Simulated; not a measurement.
Reading a saddle point

A first-order saddle point of Ge₄H₁₁ClO, singlet, PBE0-D4/def2-TZVP, with one imaginary mode of 480i cm⁻¹:

| atom | x (Å) | y (Å) | z (Å) |
| --- | --- | --- | --- |
| Ge1 | -0.3971 | -0.1047 | -0.3720 |
| Ge2 | 2.0503 | -0.8676 | 0.7415 |
| Ge3 | 0.0074 | 1.6013 | -2.0408 |
| Ge4 | -2.1375 | -0.3108 | 1.3076 |
| O5 | -0.1510 | -1.6718 | -1.2349 |
| H6 | 0.9248 | 0.4549 | 0.8228 |
| Cl7 | 0.1894 | 2.0742 | 1.2971 |
| H8 | 2.7620 | -1.0151 | -0.6034 |
| H9 | 1.5071 | -2.2046 | 1.2577 |
| H10 | 2.9503 | -0.2036 | 1.7927 |
| H11 | -0.1898 | 0.9784 | -3.4347 |
| H12 | 1.4487 | 2.0865 | -1.8721 |
| H13 | -1.0019 | 2.7248 | -1.7987 |
| H14 | -1.4750 | -0.4916 | 2.6748 |
| H15 | -2.9788 | -1.5631 | 0.9719 |
| H16 | -3.0099 | 0.9431 | 1.2479 |
| H17 | -0.4990 | -2.4301 | -0.7571 |

Computed with an electronic-structure code (basis: def2-TZVPP and def2-QZVPP); correlated methods freeze the cores. Filled d shells of the heavier atoms are correlated. The def2 sets are not built for correlating such inner shells, so the correlated values are less sure here. Extrapolation: Hartree–Fock as exp(−7.88 √X), correlation as X^−2.97.

Q: Which contacts change along the imaginary mode, and what lies on either side? (Judge from chemistry; the calculation decides.)

A: The calculation gives: The step is Ge₄H₁₀O ([OH][Ge]([GeH3])([GeH3])[GeH3]) + HCl → Ge₃H₇ClO ([OH][Ge]([Cl])([GeH3])[GeH3]) + GeH₄, with the molecules in contact on both sides. Shortening one way: Ge1–Cl7, Ge2–H6; lengthening the same way: Ge1–Ge2, H6–Cl7.
```
   pair  one side (Å)  saddle (Å)  other side (Å)
Ge1–Cl7          3.73        2.81            2.18
 Ge2–H6          3.06        1.74            1.53
Ge1–Ge2          2.44        2.79            4.29
 H6–Cl7          1.29        1.84            3.50
```

Q: Which side is lower, and how far does the saddle lie above each? (To be estimated.)

A: The calculation gives: The side with Ge1–Cl7, Ge2–H6 short is lower by 12.41 kcal/mol; the saddle lies 43.69 kcal/mol above it and 31.28 kcal/mol above the other (CCSD(T) at an estimated basis limit (MP2 extrapolated from triple and quadruple zeta, plus CCSD(T) − MP2 in triple zeta); electronic energies).

T1 diagnostic: at most 0.013.

Labels in which every atom is bracketed show which atoms are joined, not bond orders.

For scale, one of the runs: CCSD(T)/def2-TZVPP, 419 basis functions, launched by `dft run in.yaml --threads 4 --pin off --events-out ev --progress --plain --max-ram 66560MiB --backend cuda --devices 0, --max-vram 37GiB`. Hardware: 4 CPU threads of an AMD EPYC 7R13 and a share of one NVIDIA H100, shared host. Wall time 110 s; peak host memory 0.96 GiB.
